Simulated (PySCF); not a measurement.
BF2H4N, neutral, multiplicity 1.

```xyz
8

B      0.2480    -0.4255     0.0000
H      0.2041    -1.6507     0.0000
F      0.7357     0.1532     1.1526
F      0.7357     0.1532    -1.1526
N     -1.3673     0.0673     0.0000
H     -1.8576    -0.2708    -0.8302
H     -1.8576    -0.2708     0.8302
H     -1.3993     1.0908     0.0000
```
Charge 0, spin multiplicity 1.

Coordinates come from a r2SCAN-D4/def2-SVP optimisation.

Calculation: PySCF with PBE0/pcSseg-1. Non-relativistic, no solvent.

Task: Give the absolute GIAO shielding of each atom: isotropic value and principal components (ppm). (The exact figures need the calculation; the answer reports its results.)

Result: 
| atom | σ(iso) | σ11 | σ22 | σ33 | span |
|---|---|---|---|---|---|
| B1 | 101.3 | 91.7 | 101.5 | 110.6 | 18.8 |
| H2 | 27.7 | 25.4 | 26.2 | 31.5 | 6.1 |
| F3 | 337.2 | 294.7 | 356.0 | 360.9 | 66.3 |
| F4 | 337.2 | 294.7 | 356.0 | 360.9 | 66.3 |
| N5 | 205.3 | 193.1 | 201.1 | 221.7 | 28.5 |
| H6 | 29.1 | 24.0 | 25.1 | 38.0 | 14.0 |
| H7 | 29.1 | 24.0 | 25.1 | 38.0 | 14.0 |
| H8 | 29.0 | 24.9 | 25.4 | 36.6 | 11.7 |
